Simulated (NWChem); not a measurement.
```
                SMILES   formula  geometry optimised at
-  -------------------  --------  ---------------------
A       O[Si](F)(Cl)Cl  SiHOCl2F          PBE0/def2-SVP
B  [Ga]([I])([Cl])[Cl]    GaICl2          PBE0/def2-SVP
C      [GaH]([Cl])[Cl]    GaHCl2          PBE0/def2-SVP
D   [Cl][Ga]([Cl])[Cl]     GaCl3          PBE0/def2-SVP
```

### Question
Rank by static isotropic polarisability, lowest first, as NWChem gives it at PBE/def2-SVPD; def2 core potentials past Kr. Flexible species stand in one conformer each, which need not be the lowest.

### Answer
A (56.3 bohr³), C (58.4 bohr³), D (71.0 bohr³), B (94.8 bohr³)
